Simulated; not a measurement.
The numbers below are computed, except where a source is named.
All-electron atom: Mn3+ in [Ar] 3d4 (the NIST ground configuration). Level of theory: non-relativistic Kohn-Sham, LDA (Slater exchange, Perdew-Wang correlation), spin-polarised, spherical densities, point nucleus; open shells are filled with parallel spins first (a radial shooting solver on a logarithmic mesh with Libxc functionals).

Unscreened Slater integrals over Kohn-Sham orbitals (eV). They are taken over the spin-up orbitals.

| integral | value |
|---|---|
| F0(3d,3d) | 24.355 |
| F2(3d,3d) | 11.433 |
| F4(3d,3d) | 7.1449 |
| F0(3d,3p) | 25.789 |
| F2(3d,3p) | 12.309 |
| G1(3d,3p) | 15.236 |
| G3(3d,3p) | 9.2767 |
| F0(3d,3s) | 26.287 |
| G2(3d,3s) | 11.601 |
| F0(3d,2p) | 33.649 |
| F2(3d,2p) | 6.4638 |
| G1(3d,2p) | 4.7710 |
| G3(3d,2p) | 2.7088 |
| F0(3p,3p) | 27.594 |
| F2(3p,3p) | 13.828 |
| F0(3p,3s) | 28.145 |
| G1(3p,3s) | 18.664 |
| F0(3p,2p) | 37.498 |
| F2(3p,2p) | 7.4742 |
| G0(3p,2p) | 2.9217 |
| G2(3p,2p) | 3.0577 |
| F0(3s,3s) | 28.747 |
| F0(3s,2p) | 38.279 |
| G1(3s,2p) | 3.1610 |
| F0(2p,2p) | 99.920 |
| F2(2p,2p) | 47.034 |

Derived for the open shells (J is the average intra-shell exchange parameter used in DFT+U). 3d: Racah B = F2/49 - 5 F4/441 = 0.1523 eV, C = 35 F4/441 = 0.5671 eV, C/B = 3.72, F4/F2 = 0.625, J = (F2 + F4)/14 = 1.327 eV.

Timing: the run behind this took 0.12 s of wall time on one thread (processor not recorded).
